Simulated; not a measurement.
Ac79+, 10 electrons, occupied as [Ne].

Method: non-relativistic Kohn-Sham, PBE, spin-polarised, spherical densities, point nucleus; relativity is left out, which matters for an element this heavy; computed with a radial shooting solver on a logarithmic mesh with Libxc functionals.

Energy parts (hartree):
part                       energy
total                 -15075.7790
kinetic                15075.3325
electron-nucleus      -30901.6220
Hartree                  899.7284
exchange-correlation    -149.2179

Orbitals (lengths in bohr, moments of r in powers of bohr):
| orbital | occ. | eigenvalue (hartree) | <r^2> |
|---|---|---|---|
| 1s | 2 | -3727.323 | 0.0003852 |
| 2s | 2 | -857.5412 | 0.005738 |
| 2p | 6 | -841.7096 | 0.004201 |

The highest occupied level is 2p at -22904 eV. The density falls to 0.001 e/bohr^3 at r = 0.28 bohr. For comparison, the ionisation energy in NIST's Atomic Spectra Database is 23480 eV (theoretical). In exact Kohn-Sham theory the highest level is minus the ionisation energy, but local and semilocal functionals leave it too shallow, through self-interaction and a potential that decays too fast; potentials with the right tail come closer. Summed over all electrons, <r^2> = 0.03745 bohr^2, which gives a Langevin (diamagnetic) susceptibility term of -0.0297 x 10^-6 cm^3/mol.

Time and hardware: the calculation behind this took 0.05 s of wall time on one thread (processor not recorded).
